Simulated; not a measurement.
Ru3+, configuration [Ar] 3d10 4s2 4p5.75 4d5 5s0.25 (fractional occupations, a model configuration).

All-electron calculation, scalar-relativistic Kohn-Sham, MS2 meta-GGA, spin-polarised, spherical densities, finite nucleus; open shells are filled with parallel spins first (spin-orbit coupling, left out, can overturn this in heavy ions); meta-GGA in the generalised Kohn-Sham scheme; Fermi nuclear charge, rms radius 4.4809 fm. Program: a radial shooting solver on a logarithmic mesh with Libxc functionals.

Energy parts (hartree):
part                        energy
total                  -4528.34573
kinetic                 4682.96500
electron-nucleus      -10869.01648
Hartree                 1790.06810
exchange-correlation    -132.36235

Orbitals (lengths in bohr, moments of r in powers of bohr):
orbital	occ.	eigenvalue (hartree)	<r^4>
1s up	1	-808.5451	5.903e-06
1s down	1	-808.5422	5.903e-06
2s up	1	-117.6807	0.001072
2s down	1	-117.6579	0.001071
2p up	3	-105.3690	0.0007714
2p down	3	-105.3479	0.0007709
3s up	1	-22.01317	0.05236
3s down	1	-22.00537	0.05221
3p up	3	-17.93519	0.05741
3p down	3	-17.91924	0.05715
3d up	5	-11.44422	0.05976
3d down	5	-11.40985	0.05923
4s up	1	-4.26782	1.991
4s down	1	-4.09444	1.963
4p up	3	-3.12748	2.991
4p down	2.75	-2.93834	2.971
4d up	5	-1.48247	9.380
4d down	0	-1.27491	10.61
5s up	0.25	-1.09093	70.45

The highest occupied level is 5s up at -29.686 eV. The configuration is held as typed, so some empty levels lie below it. Spin moment in Bohr magnetons: 5.5. The electron density at the nucleus is 1.125e+05 e/bohr^3 (large components only). The density falls to 0.001 e/bohr^3 at r = 3.33 bohr. Summed over all electrons, <r^2> = 27.13 bohr^2, which gives a Langevin (diamagnetic) susceptibility term of -21.5 x 10^-6 cm^3/mol. The spin density at the nucleus is 2.543 e/bohr^3 (1s -0.259, 2s -2.226, 3s 1.480, 4s -3.382, 5s 6.930).

Run time: the calculation behind this took 0.19 s on one thread (processor not recorded).
